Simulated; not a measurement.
The same group exchange along the group O, S, Se.

Gas-phase electronic energies from the program, PBE0-D4/def2-TZVP geometries. CCSD(T)/CBS is the MP2 limit (def2-TZVPP, def2-QZVPP) plus CCSD(T) − MP2 in def2-TZVPP, frozen cores. Functionals use def2-TZVPP. def2 core potentials past Kr. For In, Se outer-core shells are correlated without core-valence functions, which leaves a few kJ/mol of doubt a bond. Scalar relativity is left out up to krypton. One conformer a species, not always the lowest.

```
                                                        reaction  ωB97X-V (eV)
     `N=C(O)[SiH3]` + `[F][InH2]` → `[OH][InH][F]` + `N=C[SiH3]`         -0.14
     `N=C([SiH3])S` + `[F][InH2]` → `[F][InH][SH]` + `N=C[SiH3]`         -1.07
`N=C([SiH3])[SeH]` + `[F][InH2]` → `[F][InH][SeH]` + `N=C[SiH3]`         -1.29
```

Question: Give the CCSD(T)/CBS values in the same order. (Best estimate.)

Answer: the program gave: -0.34, -1.13, -1.36 eV.

Largest T1 diagnostic: 0.017, for `[OH][InH][F]`.

Wall-clock times of runs on species here: PBE0-D4/def2-TZVP vibrational analysis (6 runs), 18 s to 2.1 min each. They ran on 2 threads of various AMD EPYC, Arm Neoverse and Intel Xeon processors (where recorded). Some shared hosts; development build.
